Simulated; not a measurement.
The numbers below are computed, except where a source is named.
Correlation energies from several functionals, in hartree. Species: Hg+ [Xe] 4f14 5d10 6s1; Bh7+ [Rn] 5f14; Cl2+ [Ne] 3s2 3p3. Level of theory: non-relativistic Kohn-Sham, r2SCAN, spin-polarised, spherical densities, point nucleus; meta-GGA in the generalised Kohn-Sham scheme (a radial shooting solver on a logarithmic mesh with Libxc functionals). Every spin shell is full or empty, so the densities are truly spherical. Functionals are evaluated on that one density, not self-consistently.

[
 {"functional": "PW92", "Hg+": "-8.2795", "Bh7+": "-11.221", "Cl2+": "-1.1955"},
 {"functional": "VWN5", "Hg+": "-8.3135", "Bh7+": "-11.264", "Cl2+": "-1.2017"},
 {"functional": "PZ", "Hg+": "-8.2856", "Bh7+": "-11.238", "Cl2+": "-1.1894"},
 {"functional": "Chachiyo", "Hg+": "-8.1889", "Bh7+": "-11.116", "Cl2+": "-1.1715"},
 {"functional": "PBE", "Hg+": "-4.8803", "Bh7+": "-6.7435", "Cl2+": "-0.55485"},
 {"functional": "PBEsol", "Hg+": "-5.4586", "Bh7+": "-7.4963", "Cl2+": "-0.65159"},
 {"functional": "P86", "Hg+": "-5.4779", "Bh7+": "-7.5452", "Cl2+": "-0.63204"},
 {"functional": "PW91", "Hg+": "-5.2340", "Bh7+": "-7.2208", "Cl2+": "-0.61317"},
 {"functional": "AM05", "Hg+": "-7.8043", "Bh7+": "-10.645", "Cl2+": "-1.0840"},
 {"functional": "TPSS", "Hg+": "-4.8768", "Bh7+": "-6.7406", "Cl2+": "-0.56105"},
 {"functional": "r2SCAN", "Hg+": "-4.9204", "Bh7+": "-6.7834", "Cl2+": "-0.55759"},
 {"functional": "B95", "Hg+": "-6.0464", "Bh7+": "-8.5114", "Cl2+": "-0.65543"},
 {"functional": "Tao-Mo", "Hg+": "-4.7714", "Bh7+": "-6.6286", "Cl2+": "-0.50876"}
]

Cost: 3 timed runs behind this took 0.12 to 0.26 s of wall time each, on one thread (processor not recorded).
